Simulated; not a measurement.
Input:

Input:
```yaml
crystal:
  periodic: [false, false, false]
  atoms:
    - {symbol: Cd, position_ang: [-0.00000000, -0.00000000, -1.07497705]}
    - {symbol: Br, position_ang: [0.00000000, 0.00000000, 1.47425425]}
basis:
  gaussian:
    orbitals: def2-TZVPD
hamiltonian:
  xc: {name: PBE0}
total_charge: -1
```

**Question.** Predict the final energy.

**Answer.** -2741.72544 Eh (PBE0/def2-TZVPD). The basis has 97 functions.

This state (charge -1, singlet) is run at the relaxed geometry of the species with charge 0 and multiplicity 2.
